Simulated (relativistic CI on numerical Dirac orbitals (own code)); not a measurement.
**Line list: Electric-dipole lines, Rf⁸⁵⁺**

Calculated at this level of theory: Dirac-Coulomb-Breit CI, KLI orbitals optimised for each configuration, model QED (radiative potential, 1s self-energy scaled to tabulated hydrogen-like ionisation energies), unscaled Slater integrals (own radial code, finite nucleus).

CI space (outside the closed core [Ne]): 3s2 3p6 3d, 3s2 3p5 3d2, 3s 3p6 3d2, 3s2 3p6 4s, 3s2 3p6 4p, 3s2 3p6 4d, 3s2 3p5 3d 4s, 3s2 3p6 4f, 3s2 3p5 3d 4p, 3s2 3p5 3d 4d, 3s2 3p5 3d 4f, 3s 3p6 3d 4s, 3s2 3p6 5s, 3s2 3p6 5p, 3s 3p6 3d 4p, 3s2 3p6 5d, 3s2 3p6 5f, 3p6 3d2 4p, 3s2 3p6 5g, 3s 3p6 3d 4d, 3p6 3d3, 3p5 3d4, 3p5 3d3 4s, 3p6 3d2 4s, 3p5 3d2 4s2, 3p6 3d2 4d, 3p5 3d3 4d, 3p5 3d2 4s 4d. Double excitations out of closed p, d and f shells are left out; levels of such configurations are missing from the list, as are those of other unlisted configurations, and high levels can miss mixing partners. These lack a partner that the ground configuration has and come out too high: 3s2 3p5 3d 4p, 3s2 3p5 3d 4f.

```
λ vac (nm)                      Lower                        Upper   A (s⁻¹)        gf  Branching (%)
   0.20067      3s2 3p6 3d 2D_5/2 [2]  3s2 3p5 3d 4d 2F°_7/2 [241]  6.13e+14  2.96e+00           99.8
   0.20070      3s2 3p6 3d 2D_3/2 [1]  3s2 3p5 3d 4d 2F°_5/2 [140]  7.55e+14  2.74e+00           99.7
   0.20073      3s2 3p6 3d 2D_5/2 [2]  3s2 3p5 3d 4d 2P°_3/2 [240]  8.07e+14  1.95e+00           99.8
   0.20114      3s2 3p6 3d 2D_5/2 [2]  3s2 3p5 3d 4d 2D°_5/2 [236]  4.72e+14  1.72e+00           99.7
   0.20899      3s2 3p6 3d 2D_3/2 [1]     3s2 3p6 4f 2F°_5/2 [119]  8.86e+14  3.48e+00           93.6
   0.20902    3s2 3p5 3d2 4D°_3/2 [3]   3s2 3p5 3d 4f 4F_5/2 [195]  6.90e+14  2.71e+00           51.2
   0.20909    3s2 3p5 3d2 4F°_5/2 [5]   3s2 3p5 3d 4f 4G_7/2 [198]  1.14e+15  5.96e+00           76.7
   0.20921    3s2 3p5 3d2 2G°_7/2 [6]   3s2 3p5 3d 4f 2H_9/2 [197]  1.43e+15  9.37e+00           96.2
   0.20927    3s2 3p5 3d2 4D°_1/2 [4]   3s2 3p5 3d 4f 4F_3/2 [196]  1.17e+15  3.08e+00           82.1
   0.20927    3s2 3p5 3d2 4G°_9/2 [9]  3s2 3p5 3d 4f 2H_11/2 [303]  6.99e+14  5.51e+00           71.1
   0.20947   3s2 3p5 3d2 2G°_7/2 [14]   3s2 3p5 3d 4f 2H_9/2 [310]  7.12e+14  4.69e+00           72.6
   0.20958   3s2 3p5 3d2 2G°_7/2 [16]   3s2 3p5 3d 4f 4G_9/2 [314]  7.23e+14  4.76e+00           73.9
   0.20960   3s2 3p5 3d2 2G°_9/2 [18]  3s2 3p5 3d 4f 2H_11/2 [317]  9.49e+14  7.50e+00           97.2
   0.20962  3s2 3p5 3d2 2H°_11/2 [12]  3s2 3p5 3d 4f 2I_13/2 [306]  1.00e+15  9.25e+00           99.9
   0.21014    3s2 3p5 3d2 2P°_3/2 [7]   3s2 3p5 3d 4f 2D_5/2 [200]  8.51e+14  3.38e+00           76.4
   0.22020  3s2 3p5 3d2 4G°_11/2 [23]  3s2 3p5 3d 4f 4H_13/2 [333]  9.92e+14  1.01e+01           99.3
   0.22040   3s2 3p5 3d2 4F°_9/2 [25]  3s2 3p5 3d 4f 4G_11/2 [337]  1.49e+15  1.31e+01           96.2
   0.22064  3s2 3p5 3d2 4G°_11/2 [23]  3s2 3p5 3d 4f 4H_13/2 [326]  5.87e+14  6.00e+00           98.8
   0.22069      3s2 3p6 3d 2D_5/2 [2]     3s2 3p6 4f 2F°_7/2 [120]  9.10e+14  5.31e+00          100.0
   0.22095    3s2 3p5 3d2 4G°_9/2 [9]  3s2 3p5 3d 4f 2H_11/2 [203]  7.68e+14  6.75e+00           89.4
   0.22113   3s2 3p5 3d2 4F°_7/2 [10]   3s2 3p5 3d 4f 4F_9/2 [204]  7.07e+14  5.18e+00           81.8
   0.22121    3s2 3p5 3d2 4D°_5/2 [8]   3s2 3p5 3d 4f 4D_7/2 [202]  8.12e+14  4.76e+00           93.9
   0.22123   3s2 3p5 3d2 2F°_7/2 [26]   3s2 3p5 3d 4f 2G_9/2 [331]  9.70e+14  7.11e+00           91.2
   0.22127   3s2 3p5 3d2 2D°_5/2 [30]   3s2 3p5 3d 4f 2F_7/2 [346]  1.23e+15  7.22e+00           97.7
   0.22135  3s2 3p5 3d2 2H°_11/2 [12]  3s2 3p5 3d 4f 2I_13/2 [205]  7.81e+14  8.03e+00          100.0
   0.22163   3s2 3p5 3d2 2G°_7/2 [16]   3s2 3p5 3d 4f 2H_9/2 [215]  6.85e+14  5.04e+00           85.1
   0.22170   3s2 3p5 3d2 2G°_9/2 [18]  3s2 3p5 3d 4f 2H_11/2 [220]  7.29e+14  6.45e+00           93.2
   0.51743      3s2 3p6 3d 2D_3/2 [1]     3s2 3p5 3d2 2D°_3/2 [34]  1.13e+14  1.81e+00           99.9
   0.52057      3s2 3p6 3d 2D_5/2 [2]     3s2 3p5 3d2 2F°_7/2 [43]  6.87e+13  2.23e+00           99.9
   0.52193      3s2 3p6 3d 2D_5/2 [2]     3s2 3p5 3d2 2D°_5/2 [42]  7.23e+13  1.77e+00           99.9
```

Terms are leading LS components. Brackets give the number of a level in order of energy, since labels repeat. The list gives strong lines, with weight on those to low levels, without lines whose two gauges differ by over a factor of 2.5, among the lowest 400 of 2719 levels, so that lines to higher ones, which can be the strongest, are missing. Levels whose partners in the same complex of configurations lie outside the list can be far off, and so can their lines. Rates are taken at the computed energies, electric ones in the length gauge.

At this charge energies of transitions that change n are usually good to better than 1 %, and those within a shell (Δn = 0) to a few per cent.

LS names give the leading component of a level, which can be under half, so a name can repeat, a term be missing and a line seem to break the LS rules.

Run time: the calculation behind this took 3.2 s (wall time) on one thread of Intel Xeon Platinum 8375C (Ice Lake). The host was shared, so the time is rough.
